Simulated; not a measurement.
`BO[Si](C)(F)S` + H₂ → `C[SiH](F)S` + `BO`  (hydrogenolysis of the Si–O bond)

Gas-phase electronic energies from the program, PBE0-D4/def2-TZVP geometries. CCSD(T)/CBS adds triple-zeta CCSD(T) − MP2 to the extrapolated MP2 energy (def2 sets, frozen cores). This one scheme is used for every species. Functionals use def2-TZVPP. B3LYP here is the variant with VWN-RPA as its local correlation; programs differ in this. One conformer a species, not always the lowest.

(1) Is it downhill or uphill in electronic energy at CCSD(T)/CBS, and by how much? (Best estimate.)

(2) What do these levels give: r2SCAN-D4, B3LYP-D4, ωB97M-V, B2PLYP, PBE, r2SCAN, B3LYP, HF/def2-TZVPP, SCS-MP2/def2-TZVPP, MP2/def2-QZVPP, SCS-MP2/def2-QZVPP, MP2/CBS(def2)? (Best estimate.)

Largest T1 diagnostic among the species: 0.014.

## Answers

(1) The program gave: Uphill: ΔE = +0.89 eV.

(2) The calculation gave: r2SCAN-D4 0.90, B3LYP-D4 0.88, ωB97M-V 0.87, B2PLYP 0.82, PBE 0.68, r2SCAN 0.88, B3LYP 0.75, HF/def2-TZVPP 0.80, SCS-MP2/def2-TZVPP 0.88, MP2/def2-QZVPP 0.94, SCS-MP2/def2-QZVPP 0.89, MP2/CBS(def2) 0.94 eV.

In def2-TZVPP, CCSD(T) changes the Hartree–Fock value by +0.06 eV (the triples alone add +0.02 eV) and MP2 changes it by +0.12 eV. From PBE to PBE0 (25 % exact exchange), in def2-TZVPP and without D4, ΔE moves by +0.04 eV.

Wall-clock times of runs on species here (2 to 12 atoms): PBE0-D4/def2-TZVPP single point (4 runs), 0.05 to 2.6 s each on 2 threads, plus one NVIDIA H100 GPU for one of the runs; CCSD(T)/def2-QZVPP single point (2 runs), 0.15 to 37 s each on 2 threads. The processor was AMD EPYC 7R13 (where recorded). Some hosts and some GPUs were shared, so the times are rough. The program was a development build.
